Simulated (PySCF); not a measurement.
Finite-field polarisability of P+ (phosphorus, charge +1)

[Ne] 3s2 3p2, high-spin 3P determinant. Calculation: PySCF 2.14, in aug-cc-pCVTZ-DK with one added diffuse shell each of s, p, d, f type (9s8p6d4f, 91 functions); the spin-free X2C one-electron Hamiltonian (Gaussian nucleus). Frozen: [Ne]. Energy changes in a uniform field (μhartree):

```
axis  F (au)        HF       MP2      CCSD   CCSD(T)
   x  0.0038  -101.257   -97.702   -97.225   -97.187
   x  0.0076  -405.086  -390.883  -388.969  -388.818
   y  0.0037  -100.424   -97.833   -96.733   -96.676
   y  0.0074  -401.851  -391.494  -387.090  -386.863
```

By symmetry the remaining axis equals y.

Derive α along x at CCSD(T) from the two fields.

With ΔE = −αF²/2 − γF⁴/24, α = −(16 ΔE(F) − ΔE(2F))/(6F²) = 13.46 bohr³.

And the mean polarisability at each level?

The components xx, yy, zz at CCSD(T) are 13.46, 14.12, 14.12, the third axis being equal by symmetry to one of the two computed. Means: HF 14.45, MP2 14.04, CCSD 13.91, CCSD(T) 13.90 bohr³.
